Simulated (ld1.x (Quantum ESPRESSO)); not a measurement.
As (Z = 33): PAW pseudisation with LDA (PZ), scalar-relativistic reference atom.

The input file (ld1.x (Quantum ESPRESSO) 7.5):

```
&input
   title='As', zed=33., rel=1, dft='PZ', iswitch=3,
   config='[Ar] 3d10 4s2 4p1',
   nld=3, rlderiv=1.55, eminld=-7.0, emaxld=5.0, deld=0.02
 /
 &inputp
   pseudotype=3, lpaw=.true., tm=.true., lloc=-2, rcloc=0.60,
   nlcc=.true., new_core_ps=.true., rcore=0.55,
   which_augfun='BESSEL', rmatch_augfun=0.40,
   file_pseudopw='As.UPF', file_wfcaegen='ae.wfc', file_wfcncgen='nc.wfc', file_beta='beta', file_chi='chi', file_wfcusgen='us.wfc'
 /
6
4S  1  0   2.00   0.00  1.25  1.40  0.0
4S  1  0   0.00  -1.85  1.25  1.40  0.0
4P  2  1   1.00   0.00  1.30  1.40  0.0
4P  2  1   0.00  -1.20  1.30  1.40  0.0
3D  3  2  10.00   0.00  0.45  0.55  0.0
3D  3  2   0.00   0.45  0.45  0.55  0.0
 &test
   configts(1)='3d10 4s2 4p1'
 /
```

Command:

```bash
ld1.x < As.in > As.out
```

Output (shortened: banner, matrices, multipoles, cross overlaps and the repeated all-electron block are left out):

```
Program LD1 v.7.5
     --------------------------- All-electron run ----------------------------

     As
     scalar relativistic calculation

     atomic number is 33.00
     dft =PZ   lsd =0 sic =0 latt =0  beta=0.20 tr2=1.0E-14
     Exchange-correlation= PZ
                           (   1   1   0   0   0   0   0)
     mesh =1209 r(mesh) =  99.83237 a.u. xmin = -7.00 dx = 0.01250
     1 Ry =  13.60569312 eV, c = 137.03599908

     n l     nl                  e(Ry)          e(Ha)          e(eV)
     1 0     1S 1( 2.00)      -861.4468      -430.7234    -11720.5813
     2 0     2S 1( 2.00)      -110.6793       -55.3397     -1505.8692
     2 1     2P 1( 6.00)       -97.3520       -48.6760     -1324.5415
     3 0     3S 1( 2.00)       -15.5032        -7.7516      -210.9312
     3 1     3P 1( 6.00)       -11.3805        -5.6903      -154.8397
     3 2     3D 1(10.00)        -4.5752        -2.2876       -62.2493
     4 0     4S 1( 2.00)        -2.4826        -1.2413       -33.7770
     4 1     4P 1( 1.00)        -1.6873        -0.8437       -22.9575

     final scf error:  8.0E-15 reached in  31 iterations

     Etot =   -4513.481142 Ry,   -2256.740571 Ha,  -61409.039328 eV

     Ekin =    4598.860616 Ry,    2299.430308 Ha,   62570.686262 eV
     Encl =  -10837.841745 Ry,   -5418.920872 Ha, -147456.348895 eV
     Eh   =    1885.350668 Ry,     942.675334 Ha,   25651.502614 eV
     Exc  =    -159.850681 Ry,     -79.925340 Ha,   -2174.879310 eV

     normalization and overlap integrals

     s(1S/1S) =  1.000000  <r> =   0.0456  <r2> =    0.0028  r(max) =   0.0299
     s(2S/2S) =  1.000000  <r> =   0.2031  <r2> =    0.0486  r(max) =   0.1701
     s(2P/2P) =  1.000000  <r> =   0.1774  <r2> =    0.0385  r(max) =   0.1358
     s(3S/3S) =  1.000000  <r> =   0.5994  <r2> =    0.4142  r(max) =   0.5239
     s(3P/3P) =  1.000000  <r> =   0.6177  <r2> =    0.4486  r(max) =   0.5239
     s(3D/3D) =  1.000000  <r> =   0.6756  <r2> =    0.5759  r(max) =   0.4740
     s(4S/4S) =  1.000000  <r> =   1.8024  <r2> =    3.6932  r(max) =   1.5542
     s(4P/4P) =  1.000000  <r> =   2.1332  <r2> =    5.2102  r(max) =   1.8058

     ------------------------ End of All-electron run ------------------------

     --------------------- Generating PAW atomic setup --------------------

      Generating local potential from pseudized AE potential:
      Matching radius rcloc =   0.6000
      Enforcing V''(0)=0 (lloc=-2)

      Local pseudo, rcloc= 0.594 Estimated cut-off energy=    87.57 Ry

      Computing core charge for nlcc:

       r > 0.55 : true rho core
      Core charge pseudized with two Bessel functions
      Integrated core pseudo-charge :   9.44
      Wfc-us  4S rcutus= 1.389  Estimated cut-off energy=    21.88 Ry
      Wfc-us  4S rcutus= 1.389  Estimated cut-off energy=    22.62 Ry
      Wfc-us  4P rcutus= 1.389  Estimated cut-off energy=    36.32 Ry
      Wfc-us  4P rcutus= 1.389  Estimated cut-off energy=    36.85 Ry
      Wfc-us  3D rcutus= 0.551  Estimated cut-off energy=   369.37 Ry
      Wfc-us  3D rcutus= 0.551  Estimated cut-off energy=   383.93 Ry

     Required augmentation: BESSEL   radius:    0.400000
     Suggested rho cutoff for augmentation: 611.56 Ry

     Estimated PAW energy = -348.334734 Ryd

     ------------------- End of pseudopotential generation -------------------

     Computing logarithmic derivative in   1.54460
     Computing logarithmic derivative in   1.54460
     Computing the partial wave expansion
     R is outside the sphere for l=    0 j= 0.00
     R is outside the sphere for l=    0 j= 0.00
     R is outside the sphere for l=    1 j= 0.00
     R is outside the sphere for l=    1 j= 0.00
     R is outside the sphere for l=    2 j= 0.00
     R is outside the sphere for l=    2 j= 0.00

     ---------------------- Testing the pseudopotential ----------------------

     As
     scalar relativistic calculation

     atomic number is 33.00   valence charge is 15.00
     dft = SLA  PZ   NOGX NOGC   lsd =0 sic =0 latt =0  beta=0.20 tr2=1.0E-14
     mesh =1209 r(mesh) =  99.83237 xmin = -7.00 dx = 0.01250

     n l     nl             e AE (Ry)        e PS (Ry)    De AE-PS (Ry)
     3 2     3D   1(10.00)       -4.57524       -4.57525        0.00001
     1 0     4S   1( 2.00)       -2.48256       -2.48258        0.00002
     2 1     4P   1( 1.00)       -1.68735       -1.68735        0.00000

     eps = 6.1E-16  iter =  6

     Etot =   -4513.481142 Ry,   -2256.740571 Ha,  -61409.039328 eV
     Etotps =  -348.334013 Ry,    -174.167007 Ha,   -4739.325692 eV

     Ekin =     361.948747 Ry,     180.974374 Ha,    4924.563580 eV
     Encl =    -727.598482 Ry,    -363.799241 Ha,   -9899.481660 eV
     Ehrt =     177.166231 Ry,      88.583116 Ha,    2410.469371 eV
     Ecxc =    -159.850510 Ry,     -79.925255 Ha,   -2174.876983 eV
     (Ecc =     -23.013102 Ry,     -11.506551 Ha,    -313.109203 eV)

     ---------------------- End of pseudopotential test ----------------------
```

Note: ghost states, extra bound levels that the all-electron valence spectrum of the same l lacks: s at -253.2 eV, p at -145.3 eV. A true bound ghost makes a file unfit for plane-wave use.

Generation and configuration tests took about 2.4 s on one core of a shared server CPU.

Transferability test of the new file with ld1.x, input:

```
&input
   title='As', zed=33., rel=1, dft='PZ', iswitch=2,
   config='[Ar] 3d10 4s2 4p1'
 /
 &test
   file_pseudo='As.UPF', nconf=10,
   configts(1)='3d10 4s2 4p1',
   configts(2)='3d10 4s2 4p3',
   configts(3)='3d10 4s2 4p2',
   configts(4)='3d10 4s2 4p0',
   configts(5)='3d10 4s1 4p4',
   configts(6)='3d9 4s2 4p3',
   configts(7)='3d10 4s1 4p3',
   configts(8)='3d10 4s0 4p5',
   configts(9)='3d10 4s2 4p1', lsdts(9)=1,
   configts(10)='3d10 4s2 4p3', lsdts(10)=1
 /
```

```bash
ld1.x < As.test.in > As.test.out
```

Pseudopotential blocks of its output, shortened (energy terms left out):

```
     ---------------------- Testing the pseudopotential ----------------------

     n l     nl             e AE (Ry)        e PS (Ry)    De AE-PS (Ry)
     3 2     3D   1(10.00)       -4.57524       -4.57525        0.00001
     1 0     4S   1( 2.00)       -2.48256       -2.48258        0.00002
     2 1     4P   1( 1.00)       -1.68735       -1.68735        0.00000

     eps = 6.1E-16  iter =  6

     Etot =   -4513.481142 Ry,   -2256.740571 Ha,  -61409.039328 eV
     Etotps =  -348.334013 Ry,    -174.167007 Ha,   -4739.325692 eV

     ---------------------- End of pseudopotential test ----------------------

          ---------------------- Testing the pseudopotential ----------------------

     n l     nl             e AE (Ry)        e PS (Ry)    De AE-PS (Ry)
     3 2     3D   1(10.00)       -3.00561       -3.00384       -0.00178
     1 0     4S   1( 2.00)       -1.08063       -1.08069        0.00007
     2 1     4P   1( 3.00)       -0.39303       -0.39304        0.00001

     eps = 4.1E-15  iter = 14

     Etot =   -4515.501452 Ry,   -2257.750726 Ha,  -61436.527055 eV
     Etotps =  -350.354703 Ry,    -175.177352 Ha,   -4766.818578 eV
     dEtot_ae =      -2.020311 Ry
     dEtot_ps =      -2.020690 Ry,   Delta E=       0.000379 Ry

     ---------------------- End of pseudopotential test ----------------------

          ---------------------- Testing the pseudopotential ----------------------

     n l     nl             e AE (Ry)        e PS (Ry)    De AE-PS (Ry)
     3 2     3D   1(10.00)       -3.72460       -3.72323       -0.00137
     1 0     4S   1( 2.00)       -1.73510       -1.73516        0.00006
     2 1     4P   1( 2.00)       -0.99552       -0.99551       -0.00000

     eps = 7.2E-16  iter = 11

     Etot =   -4514.816057 Ry,   -2257.408029 Ha,  -61427.201784 eV
     Etotps =  -349.669189 Ry,    -174.834595 Ha,   -4757.491685 eV
     dEtot_ae =      -1.334916 Ry
     dEtot_ps =      -1.335176 Ry,   Delta E=       0.000260 Ry

     ---------------------- End of pseudopotential test ----------------------

          ---------------------- Testing the pseudopotential ----------------------

     n l     nl             e AE (Ry)        e PS (Ry)    De AE-PS (Ry)
     3 2     3D   1(10.00)       -5.53221       -5.53503        0.00282
     1 0     4S   1( 2.00)       -3.29733       -3.29729       -0.00004
     2 1     4P   1( 0.00)       -2.44402       -2.44410        0.00007

     eps = 9.0E-15  iter = 14

     Etot =   -4511.420230 Ry,   -2255.710115 Ha,  -61380.999204 eV
     Etotps =  -346.272604 Ry,    -173.136302 Ha,   -4711.278793 eV
     dEtot_ae =       2.060911 Ry
     dEtot_ps =       2.061409 Ry,   Delta E=      -0.000498 Ry

     ---------------------- End of pseudopotential test ----------------------

          ---------------------- Testing the pseudopotential ----------------------

     n l     nl             e AE (Ry)        e PS (Ry)    De AE-PS (Ry)
     3 2     3D   1(10.00)       -3.12544       -3.12561        0.00017
     1 0     4S   1( 1.00)       -1.14564       -1.14542       -0.00022
     2 1     4P   1( 4.00)       -0.43953       -0.43953        0.00001

     eps = 6.0E-15  iter = 15

     Etot =   -4514.804494 Ry,   -2257.402247 Ha,  -61427.044451 eV
     Etotps =  -349.657457 Ry,    -174.828729 Ha,   -4757.332061 eV
     dEtot_ae =      -1.323352 Ry
     dEtot_ps =      -1.323444 Ry,   Delta E=       0.000092 Ry

     ---------------------- End of pseudopotential test ----------------------

          ---------------------- Testing the pseudopotential ----------------------

     n l     nl             e AE (Ry)        e PS (Ry)    De AE-PS (Ry)
     3 2     3D   1( 9.00)       -4.55063       -4.59552        0.04489  !
     1 0     4S   1( 2.00)       -1.93774       -1.94182        0.00408
     2 1     4P   1( 3.00)       -1.13116       -1.13257        0.00141

     eps = 2.1E-15  iter = 12

     Etot =   -4511.746206 Ry,   -2255.873103 Ha,  -61385.434322 eV
     Etotps =  -346.579646 Ry,    -173.289823 Ha,   -4715.456304 eV
     dEtot_ae =       1.734936 Ry
     dEtot_ps =       1.754368 Ry,   Delta E=      -0.019432 Ry

     ---------------------- End of pseudopotential test ----------------------

          ---------------------- Testing the pseudopotential ----------------------

     n l     nl             e AE (Ry)        e PS (Ry)    De AE-PS (Ry)
     3 2     3D   1(10.00)       -3.84525       -3.84593        0.00068
     1 0     4S   1( 1.00)       -1.80200       -1.80169       -0.00031
     2 1     4P   1( 3.00)       -1.04788       -1.04784       -0.00005

     eps = 8.5E-15  iter = 12

     Etot =   -4514.069179 Ry,   -2257.034589 Ha,  -61417.039983 eV
     Etotps =  -348.922031 Ry,    -174.461016 Ha,   -4747.326083 eV
     dEtot_ae =      -0.588037 Ry
     dEtot_ps =      -0.588018 Ry,   Delta E=      -0.000019 Ry

     ---------------------- End of pseudopotential test ----------------------

          ---------------------- Testing the pseudopotential ----------------------

     n l     nl             e AE (Ry)        e PS (Ry)    De AE-PS (Ry)
     3 2     3D   1(10.00)       -3.23848       -3.24066        0.00219
     1 0     4S   1( 0.00)       -1.20546       -1.20488       -0.00058
     2 1     4P   1( 5.00)       -0.48248       -0.48246       -0.00002

     eps = 6.0E-15  iter = 16

     Etot =   -4514.089864 Ry,   -2257.044932 Ha,  -61417.321426 eV
     Etotps =  -348.942834 Ry,    -174.471417 Ha,   -4747.609117 eV
     dEtot_ae =      -0.608723 Ry
     dEtot_ps =      -0.608821 Ry,   Delta E=       0.000098 Ry

     ---------------------- End of pseudopotential test ----------------------

          ---------------------- Testing the pseudopotential ----------------------

     n l     nl             e AE (Ry)        e PS (Ry)    De AE-PS (Ry)
     3 2     3D   1( 5.00)       -4.57794       -4.57800        0.00006
     1 0     4S   1( 1.00)       -2.51192       -2.51196        0.00004
     2 1     4P   1( 1.00)       -1.71677       -1.71678        0.00001
     3 2     3D   2( 5.00)       -4.56773       -4.56768       -0.00004
     1 0     4S   2( 1.00)       -2.44542       -2.44543        0.00001
     2 1     4P   2( 0.00)       -1.64962       -1.64962        0.00001

     eps = 9.4E-16  iter = 13

     Etot =   -4513.497736 Ry,   -2256.748868 Ha,  -61409.265107 eV
     Etotps =  -348.350610 Ry,    -174.175305 Ha,   -4739.551494 eV
     dEtot_ae =      -0.016594 Ry
     dEtot_ps =      -0.016596 Ry,   Delta E=       0.000002 Ry

     ---------------------- End of pseudopotential test ----------------------

          ---------------------- Testing the pseudopotential ----------------------

     n l     nl             e AE (Ry)        e PS (Ry)    De AE-PS (Ry)
     3 2     3D   1( 5.00)       -2.99224       -2.99051       -0.00172
     1 0     4S   1( 1.00)       -1.12438       -1.12448        0.00010
     2 1     4P   1( 3.00)       -0.43605       -0.43607        0.00001
     3 2     3D   2( 5.00)       -2.97119       -2.96927       -0.00193
     1 0     4S   2( 1.00)       -0.98387       -0.98391        0.00004
     2 1     4P   2( 0.00)       -0.30100       -0.30101        0.00000

     eps = 8.1E-16  iter = 15

     Etot =   -4515.598786 Ry,   -2257.799393 Ha,  -61437.851342 eV
     Etotps =  -350.452058 Ry,    -175.226029 Ha,   -4768.143161 eV
     dEtot_ae =      -2.117644 Ry
     dEtot_ps =      -2.118045 Ry,   Delta E=       0.000401 Ry

     ---------------------- End of pseudopotential test ----------------------
```
